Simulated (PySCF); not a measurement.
# Ionisation energy of Am⁶²⁺ by level of theory

Am⁶²⁺ [Ar] 3d10 4s2 4p3 (4S) → Am⁶³⁺ [Ar] 3d10 4s2 4p2 (3P), as a difference of total energies. All numbers are calculated (PySCF 2.14, the spin-free X2C one-electron Hamiltonian (Gaussian nucleus), in an even-tempered Gaussian basis (18 s from 10 bohr⁻², ratio 2.5; 14 p from 13 bohr⁻², ratio 2.5; 7 d from 23 bohr⁻², ratio 2.5; 4 f from 61 bohr⁻², ratio 2.7; 4 g from 92 bohr⁻², ratio 2.7)). Correlated levels: outer shells: [Ne] frozen; virtual orbitals above 40 to 60 times the deepest correlated orbital energy dropped. The calculations carry no spin-orbit coupling.

```csv
method,ionisation energy (eV)
UHF,4309.6
LDA,4310.7
PBE,4310.1
PBE0,4310.4
r2SCAN,4311.4
PW91,4310.8
M06-L,4309.5
MP2 (outer shells),4310.9
SCS-MP2 (outer shells),4310.5
```

Spin-orbit coupling is strong in these open shells (close to jj coupling). The scalar numbers leave it out and a first-order estimate fails, so it can dominate the gap to the real levels.

Breit and QED terms and the two-electron picture change are absent.

For comparison: 4191 ± 15 eV (theoretical estimate listed by NIST; NIST Atomic Spectra Database, ionization energies).
